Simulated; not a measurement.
The numbers below are computed, except where a source is named.
Valence configurations of Rn II. Level of theory: scalar-relativistic Kohn-Sham, BLYP, spin-unpolarised, spherical densities, point nucleus (a radial shooting solver on a logarithmic mesh with Libxc functionals). Energies are relative to [Hg] 6p5; eigenvalues in eV.

| valence | E (eV) | e(4f) | e(5d) | e(6p) | e(6s) |
|---|---|---|---|---|---|
| [Hg] 6p5 | 0.000 | -225.84 | -55.384 | -15.771 | -30.636 |
| [Xe] 4f14 5d10 6s1 6p6 | 15.016 | -227.60 | -56.960 | -16.450 | -31.618 |
| [Xe] 4f14 5d9 6s2 6p6 | 41.454 | -232.90 | -60.344 | -17.009 | -32.765 |
| [Xe] 4f13.5 5d10 6s2 6p5.5 | 107.65 | -237.07 | -58.985 | -16.458 | -31.867 |
| [Xe] 4f13 5d10 6s2 6p6 | 220.59 | -248.44 | -62.626 | -17.140 | -33.089 |

NIST lists [Hg] 6p5 as the ground configuration; this level of theory agrees among the configurations tried. The energies are those of spherical spin-averaged densities, not of single terms.

Run times: 5 timed runs behind this took 0.15 to 0.17 s of wall time each (median 0.16 s), on one thread (processor not recorded).
